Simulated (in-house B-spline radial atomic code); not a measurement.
Whole-atom quantities along the 45-electron series, configuration [Kr] 4d9. Breit and QED terms are first order and not part of the total energy; the density at the nucleus is averaged over the nuclear charge. Computed with an all-electron radial atomic-structure program (B-spline basis): Dirac-Hartree-Fock, average of the configuration, finite nuclei.

For ions that NIST doesn't list, the configuration is carried over from the isoelectronic series.

| ion | Z | E/Z² (Eh) | Σ<r²> (bohr²) | n(0)/Z³ (bohr⁻³) | Lamb diamagnetic shielding (ppm) | repulsion over attraction | Breit energy (eV) | vacuum polarisation (eV) | Dirac less non-relativistic energy (Eh) |
| --- | --- | --- | --- | --- | --- | --- | --- | --- | --- |
| Bk52+ | 97 | -3.2176 | 2.0281 | 8.9638 | 13690 | 0.078905 | 1182.36 | -298.16 | -3075.02 |
| Cf53+ | 98 | -3.2332 | 1.9689 | 9.4222 | 13939.1 | 0.077847 | 1227.23 | -317.6 | -3232.42 |
| Es54+ | 99 | -3.2491 | 1.9122 | 9.9334 | 14193.8 | 0.076797 | 1273.52 | -338.45 | -3397.07 |
| Fm55+ | 100 | -3.265 | 1.8576 | 10.445 | 14453.9 | 0.075757 | 1321.25 | -360.58 | -3568.88 |
| Md56+ | 101 | -3.2812 | 1.8052 | 11.025 | 14720.5 | 0.074724 | 1370.52 | -384.36 | -3748.67 |
| No57+ | 102 | -3.2976 | 1.7548 | 11.645 | 14993.4 | 0.073697 | 1421.37 | -409.8 | -3936.56 |
| Lr58+ | 103 | -3.3142 | 1.7063 | 12.246 | 15272.3 | 0.072682 | 1473.78 | -436.73 | -4132.39 |
| Rf59+ | 104 | -3.331 | 1.6595 | 12.95 | 15559 | 0.07167 | 1527.94 | -465.83 | -4337.54 |
| Db60+ | 105 | -3.348 | 1.6145 | 13.705 | 15853.2 | 0.070663 | 1583.86 | -497 | -4551.94 |
| Sg61+ | 106 | -3.3654 | 1.5712 | 14.513 | 16155.4 | 0.069662 | 1641.6 | -530.41 | -4776.02 |
| Bh62+ | 107 | ? | ? | ? | ? | ? | ? | ? | ? |
| Hs63+ | 108 | -3.4008 | 1.489 | 16.34 | 16786 | 0.067674 | 1762.91 | -604.84 | -5255.34 |
| Mt64+ | 109 | -3.4189 | 1.4501 | 17.225 | 17113.2 | 0.066693 | 1826.48 | -645.48 | -5510.28 |
| Ds65+ | 110 | ? | ? | ? | ? | ? | ? | ? | ? |
| Rg66+ | 111 | -3.4563 | 1.3762 | 19.378 | 17800.5 | 0.064733 | 1960.37 | -737 | -6057.09 |
| Cn67+ | 112 | -3.4755 | 1.3412 | 20.564 | 18160.5 | 0.063758 | 2030.78 | -787.9 | -6349.28 |
| Fl69+ | 114 | -3.515 | 1.2744 | 23.227 | 18916.9 | 0.061814 | 2179.15 | -901.71 | -6974.77 |
| Mc70+ | 115 | -3.5355 | 1.2427 | 24.775 | 19316 | 0.060842 | 2257.44 | -965.71 | -7310.04 |
| Lv71+ | 116 | -3.5564 | 1.212 | 26.362 | 19728.1 | 0.059875 | 2338.49 | -1034.15 | -7660.14 |
| Ts72+ | 117 | ? | ? | ? | ? | ? | ? | ? | ? |
| Og73+ | 118 | -3.5997 | 1.1534 | 30.039 | 20601.3 | 0.057937 | 2509.97 | -1188.6 | -8411.73 |

**Question.** Fill in the row of Bh62+.

**Answer.** E/Z² (Eh): -3.3829; Σ<r²> (bohr²): 1.5294; n(0)/Z³ (bohr⁻³): 15.379; Lamb diamagnetic shielding (ppm): 16466; repulsion over attraction: 0.068667; Breit energy (eV): 1701.25; vacuum polarisation (eV): -566.24; Dirac less non-relativistic energy (Eh): -5010.23.

**Question.** Fill in the row of Ds65+.

**Answer.** E/Z² (Eh): -3.4374; Σ<r²> (bohr²): 1.4125; n(0)/Z³ (bohr⁻³): 18.221; Lamb diamagnetic shielding (ppm): 17450.9; repulsion over attraction: 0.065714; Breit energy (eV): 1892.24; vacuum polarisation (eV): -689.34; Dirac less non-relativistic energy (Eh): -5777.18.

**Question.** Fill in the row of Ts72+.

**Answer.** E/Z² (Eh): -3.5778; Σ<r²> (bohr²): 1.1822; n(0)/Z³ (bohr⁻³): 28.13; Lamb diamagnetic shielding (ppm): 20156.5; repulsion over attraction: 0.058906; Breit energy (eV): 2422.63; vacuum polarisation (eV): -1108.4; Dirac less non-relativistic energy (Eh): -8027.26.

**Question.** With what power of Z does the column «Dirac less non-relativistic energy (Eh)» change over this range?

**Answer.** A fit of the logarithm of its size against log Z from Z = 97 to 118 has slope 5.13. An unscreened hydrogenic electron would give 4 at low Z; screening makes the apparent power larger near the neutral end, and relativity raises it again at high Z.

Time and hardware: 42 timed runs behind this took 0.04 to 2 s of wall time each (median 0.32 s), on one thread (processor not recorded).
